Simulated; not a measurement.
Reactions of CH7GaOSi (`[OH][GaH][CH2][SiH3]`).

Calculated with an electronic-structure code (gas phase, PBE0-D4/def2-TZVP geometries, no zero-point term in ΔE). CCSD(T)/CBS adds triple-zeta CCSD(T) − MP2 to the extrapolated MP2 energy (def2 sets, frozen cores). This one scheme is used for every species. For Ga outer-core shells are correlated without core-valence functions, which leaves a few kJ/mol of doubt a bond. Scalar relativity is left out up to krypton. One conformer a species, not always the lowest.

Q: Order these by ΔE at CCSD(T)/CBS, lowest first. (Best estimate.)
A. `[OH][GaH][CH2][SiH3]` + H₂S → `[SiH3]CS` + `[OH][GaH2]`
B. `[OH][GaH][CH2][SiH3]` + `C[B](F)[AlH2]` → `CB(F)[SiH3]` + `[OH][GaH][CH2][AlH2]`
C. `[OH][GaH][CH2][SiH3]` + `O[SiH2]OBF` → `O[SiH2][GaH][OH]` + `FBOC[SiH3]`
D. `[OH][GaH][CH2][SiH3]` + `OBF` → `[OH][GaH][F]` + `OBC[SiH3]`
E. `[OH][GaH][CH2][SiH3]` + `O=[CH][GaH2]` → `[OH][GaH][GaH2]` + `O=CC[SiH3]`
F. `[OH][GaH][CH2][SiH3]` + `N#COCN` → `N#[C][GaH][OH]` + `NCOC[SiH3]`
G. `[OH][GaH][CH2][SiH3]` + H₂O → `[OH][GaH][OH]` + `C[SiH3]`

A: G (-57.6 kJ/mol), E (-46.6 kJ/mol), B (-31.7 kJ/mol), F (-4.5 kJ/mol), D (+51.9 kJ/mol), A (+67.6 kJ/mol), C (+214.6 kJ/mol).

Largest T1 diagnostic: 0.017, for `O=[CH][GaH2]`.

Wall times of runs on species here: PBE0-D4/def2-TZVP vibrational analysis (18 runs), 0.8 s to 4.3 min each. They ran on 2 to 4 threads of various AMD EPYC, Arm Neoverse and Intel Xeon processors (where recorded), plus one NVIDIA H100 GPU for one of the runs. Some shared hosts and GPUs; development build.
